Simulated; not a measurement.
The numbers below are computed, except where a source is named.
Species: Md+. Configuration: [Xe] 4f14 5d10 5f13 6p6 7s1 6f2 (not the ground configuration). Level of theory: Dirac Kohn-Sham, PBE, spin-unpolarised, spherical densities, finite nucleus; open shells fill j = l - 1/2 first; Fermi nuclear charge, rms radius 5.89 fm (estimated from 0.836 A^(1/3) + 0.57 fm) (a radial shooting solver on a logarithmic mesh with Libxc functionals).

X-ray form factor f0, the Fourier transform of the density (f0(0) = 100):

| sin(theta)/lambda (1/angstrom) | f0 (electrons) |
|---|---|
| 0.05 | 97.882 |
| 0.1 | 94.330 |
| 0.15 | 90.482 |
| 0.2 | 86.110 |
| 0.25 | 81.502 |
| 0.3 | 76.931 |
| 0.4 | 68.481 |
| 0.5 | 61.307 |
| 0.6 | 55.357 |
| 0.8 | 46.233 |
| 1 | 39.630 |
| 1.25 | 33.446 |
| 1.5 | 28.465 |
| 2 | 20.777 |

The calculation behind this took 0.29 s on one thread (processor not recorded).
